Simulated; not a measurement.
The numbers below are computed, except where a source is named.
How relativity changes the ionisation of neutral californium ([Rn] 5f10 7s2) to Cf+ ([Rn] 5f10 7s1). Spin-unpolarised spherical Kohn-Sham, LDA (Slater exchange, Perdew-Wang correlation), point nucleus unless stated (finite: rms radius 5.8435 fm), a radial shooting solver on a logarithmic mesh with Libxc functionals. A level marked "c x" has the speed of light scaled by that factor and shares open shells by 2j + 1; other Dirac levels either fill j = l - 1/2 first or share by 2j + 1.

level                               E(Cf) (hartree)  E(Cf+) (hartree)  IE (eV)   HOMO  <r> HOMO (bohr)
non-rel.                                -29811.2316       -29811.0233    5.667     7s            4.613
scalar-rel.                             -32929.7387       -32929.4867    6.856     7s            3.885
scalar-rel., finite nucleus             -32897.0865       -32896.8351    6.842     7s            3.892
Dirac, 2j+1 shares                      -33092.9330       -33092.6803    6.876  5f7/2            1.237
Dirac, low j first                      -33093.0345       -33092.7822    6.865  5f7/2            1.244
Dirac, 2j+1 shares, finite nucleus      -33059.4589       -33059.2067    6.861  5f7/2            1.237
Dirac, c x 1.25                         -31661.3048       -31661.0745    6.265  7s1/2            4.202
Dirac, c x 1.5                          -31023.2114       -31022.9895    6.038  7s1/2            4.344
Dirac, c x 3                            -30088.8614       -30088.6503    5.746  7s1/2            4.551

NIST Atomic Spectra Database: 6.282 eV (measured). The relativistic part of the total energy of Cf is -3248 hartree (Dirac, 2j+1 shares, finite nucleus), 11 % of the non-relativistic value. Spin polarisation and multiplet splitting of open shells are left out at every level.

Beside tabulated values, note that relativity, absent from the non-relativistic runs, is large for the heavy elements, and spin-unpolarised runs miss the spin-polarisation part of the exchange energy of open shells, and scalar-relativistic runs lack spin-orbit coupling.

Run times: 18 timed runs behind this took 0.19 to 0.32 s of wall time each (median 0.28 s), on one thread (processor not recorded).
